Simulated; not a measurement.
Consider the atomization: `N=C(F)[SiH3]` → C• + F• + 4 H• + N• + Si•.

Gas-phase electronic energies from the program, PBE0-D4/def2-TZVP geometries. CBS: MP2 limit from def2 TZ/QZ plus the TZ coupled-cluster correction, frozen cores. This one scheme is used for every species, atoms too. DFT in def2-TZVPP. B3LYP here is the variant with VWN-RPA as its local correlation; programs differ in this. HSE06 is defined as in plane-wave codes. No spin–orbit coupling; open shells (•) take unrestricted orbitals. Spin–orbit coupling would lower the free atoms: a little for C, F, Si. One conformer a species, not always the lowest.

`N=C(F)[SiH3]`:

```xyz
8

N    -0.592   -1.743   -0.428
C    -0.753   -0.539   -0.139
F    -2.023   -0.095   -0.049
Si    0.507    0.839    0.209
H     0.396   -1.977   -0.471
H     0.286    1.362    1.578
H     1.854    0.230    0.088
H     0.326    1.922   -0.787
```

```csv
level,ΔE (eV),difference from CCSD(T)/CBS
LDA (SPW92),33.56,4.68
PBE-D4,29.70,0.82
revPBE-D4,28.91,0.03
BLYP-D4,29.22,0.34
r2SCAN-D4,28.91,0.03
B97M-V,28.95,0.07
PBE0-D4,28.84,-0.04
r2SCANh-D4,28.62,-0.26
r2SCAN0-D4,28.20,-0.68
BHLYP-D4,27.83,-1.05
CAM-B3LYP-D4,29.14,0.26
ωB97X-V,29.12,0.24
B2PLYP,28.63,-0.25
PBE-QIDH,28.46,-0.42
PBE,29.56,0.68
revPBE,28.47,-0.41
BLYP,28.92,0.04
r2SCAN,28.88,0.00
PBE0,28.73,-0.15
B3LYP,28.79,-0.09
r2SCANh,28.58,-0.30
r2SCAN0,28.17,-0.71
HSE06,28.77,-0.11
BHLYP,27.67,-1.21
CAM-B3LYP,29.03,0.15
LC-ωPBE,28.80,-0.08
HF/def2-SVP,19.82,-9.06
MP2/def2-SVP,27.27,-1.61
CCSD/def2-SVP,26.55,-2.33
HF/def2-TZVPP,19.86,-9.02
MP2/def2-TZVPP,28.46,-0.42
SCS-MP2/def2-TZVPP,28.45,-0.43
CCSD/def2-TZVPP,27.45,-1.43
CCSD(T)/def2-TZVPP,27.98,-0.90
HF/def2-QZVPP,19.92,-8.96
MP2/def2-QZVPP,29.00,0.12
SCS-MP2/def2-QZVPP,29.06,0.18
HF/CBS(def2),19.93,-8.95
MP2/CBS(def2),29.36,0.48
CCSD/CBS(def2),28.34,-0.54
CCSD(T)/CBS,28.88,0
```

Largest T1 diagnostic among the species: 0.014.

In def2-TZVPP, CCSD(T) changes the Hartree–Fock value by +8.12 eV (the triples alone add +0.53 eV) and MP2 changes it by +8.60 eV; breaking electron pairs costs correlation energy, which Hartree–Fock lacks. From PBE to PBE0 (25 % exact exchange), in def2-TZVPP and without D4, ΔE moves by −0.83 eV: exact exchange takes away binding that semilocal exchange gives to molecules. The D4 term adds +0.22 eV with B3LYP and +0.11 eV with PBE0; it sums over pairs of atoms, weighted by their polarisabilities, and B3LYP, whose exchange is more repulsive, gets the larger term.

For atomizations the MP2-based limit and the directly extrapolated one differ by several kJ/mol either way, and by 10 to 25 for some Ge, Se and Sn compounds, so smaller differences from it don't rank the levels.

Wall times of runs on species here (8 atoms): revPBE-D4/def2-TZVPP single point, 1.6 s; LC-wPBE/def2-TZVPP single point, 2 s; CAM-B3LYP-D4/def2-TZVPP single point, 2.4 s; r2SCAN-D4/def2-TZVPP single point, 3.7 s; MP2/def2-QZVPP single point, 12 s; PBE0-D4/def2-TZVP vibrational analysis, 77 s. They ran on 2 threads of Arm Neoverse V2. The hosts were shared with other jobs. The program was a development build.
